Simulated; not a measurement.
Results of a calculation; reference values are marked as such.
Ionisation of neutral seaborgium, [Rn] 5f14 6d4 7s2, to Sg+, [Rn] 5f14 6d3 7s2, under several functionals. Scalar-relativistic Kohn-Sham, spin-unpolarised, spherical densities, finite nucleus; a radial shooting solver on a logarithmic mesh with Libxc functionals.

functional                                        E(Sg) (hartree)  Exc (hartree)  IE (eV)  -e(HOMO) (eV)  <r> HOMO (bohr)  IE error (eV)
LDA (Slater exchange, Perdew-Zunger correlation)      -40435.3106      -595.3316    7.876          3.898            2.354         +0.076
AM05                                                  -40436.4906      -596.5545    7.633          3.670            2.354         -0.167
TASK exchange with Perdew-Wang LDA correlation        -40457.4460      -609.3244    7.444          3.433            2.308         -0.356
PBE                                                   -40454.3962      -614.1615    7.627          3.683            2.365         -0.173
B86b exchange with PBE correlation                    -40456.6604      -616.3962    7.644          3.698            2.364         -0.156
MS2 meta-GGA                                          -40453.9668      -611.4904    7.669          3.708            2.355         -0.131
exchange-only r2SCAN                                  -40452.4817      -606.9404    6.617          2.751            2.389         -1.183
exchange-only B88                                     -40450.0005      -609.6537    6.735          2.878            2.407         -1.065
revPBE                                                -40455.1646      -614.9523    7.564          3.626            2.365         -0.236
exchange-only LDA                                     -40423.7057      -583.6223    6.694          2.824            2.400         -1.106

NIST Atomic Spectra Database: 7.8 eV (semi-empirical). Closest: LDA (Slater exchange, Perdew-Zunger correlation). The Delta-SCF values span 1.26 eV, the total energies 33.74 hartree. The highest occupied level is 6d. Spin polarisation and multiplet splitting are left out, so open shells lie too high by an amount that depends on their filling. Spin-orbit splitting is averaged out at the scalar-relativistic level.

Beside tabulated values, note that spin-unpolarised runs miss the spin-polarisation part of the exchange energy of open shells, and scalar-relativistic runs lack spin-orbit coupling.

Time and hardware: 20 timed runs behind this needed 0.15 to 0.19 s of wall time each (median 0.18 s), on one thread (processor not recorded).
